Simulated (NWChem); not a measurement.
```csv
,SMILES,formula,geometry optimised at
A,[HfH2]([OH])[OH],HfH4O2,PBE0/def2-SVP
B,C#CB(O)O,C2H3BO2,PBE0/def2-SVP
C,[O](C)[Sn][NH2],"CH5NOSn, singlet",PBE-D3(BJ)/def2-SVP
D,FC(F)=C=C(F)Cl,C3ClF3,B3LYP/6-31G* (spherical d)
```

### Question
Rank by dipole moment, lowest first, as NWChem gives it at B3LYP/def2-TZVPP; def2 core potentials past Kr. Flexible species stand in one conformer each, which need not be the lowest.

### Answer
D (0.40 D), C (2.00 D), B (2.69 D), A (3.20 D)
